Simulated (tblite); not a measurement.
C₇H₇FOSi.
Structure used (GFN2-xTB), in Å, numbered top down from 1:
```
atom  x, y, z in Å
O1    -2.3217   -2.3533    1.1509
C2    -2.4249   -1.2838    0.6508
F3    -3.6831   -0.7816    0.4359
C4    -1.3803   -0.3670    0.2024
C5    -1.6779    0.8711   -0.3686
C6    -0.6449    1.6930   -0.7750
C7     0.6710    1.2880   -0.6177
C8     0.9935    0.0558   -0.0530
Si9    2.7889   -0.4997    0.1739
C10   -0.0503   -0.7614    0.3548
H11   -2.7053    1.1778   -0.4904
H12   -0.8651    2.6528   -1.2182
H13    1.4681    1.9416   -0.9422
H14    3.6406    0.3567   -0.6528
H15    2.8914   -1.8965   -0.2458
H16    3.1422   -0.3556    1.5870
H17    0.1508   -1.7257    0.7981
```

Method: GFN2-xTB as coded in tblite; computed harmonic values from a numerical Hessian at the method's own geometry, unscaled. This tight-binding method is rough: wavenumbers can miss measured ones by several per cent, in bad cases by 10 to 20. Modes of hydrogen on silicon can be 10 to 20 % off. One conformer, not necessarily the lowest. The optimisation stopped once no atom felt more than 0.01 eV/Å.

Lowest wavenumbers of the output (negative numbers stand for imaginary wavenumbers):
```
mode    cm-1
  1     -20.7
  2      46.4
  3     123.2
  4     129.6
  5     155.6
  6     234.7
  7     351.6
  8     365.3
  9     387.3
 10     407.6
 11     492.0
 12     551.0
 13     555.2
 14     607.1
 15     652.4
```

Q: Is this structure a minimum?

A: Not by this Hessian. 1 mode is imaginary beyond 20i (21i cm⁻¹), so at this level the point lies at or near a first-order saddle. The curvature is small, so loose convergence or finite differences may be the whole cause.

Q: Which atoms move in the imaginary mode?

A: 21i: H16 (Si–H hydrogen) 35 %, H15 (Si–H hydrogen) 32 %, H14 (Si–H hydrogen) 30 %. These are shares of the mass-weighted motion.

Q: What is the remedy?

A: Step along that mode in both directions, optimise again with tighter thresholds and repeat the frequencies. The zero-point energy of this point (70.6 kcal/mol) counts the 44 real modes alone, and thermal corrections from it aren't those of a minimum.

Cost: the GFN2-xTB harmonic vibrations run behind this (17 atoms in its input) took 0.68 s of wall time on one thread of Intel Xeon Platinum 8488C, with a peak memory of 0.18 GiB. The host was shared with other jobs, which can slow a run.
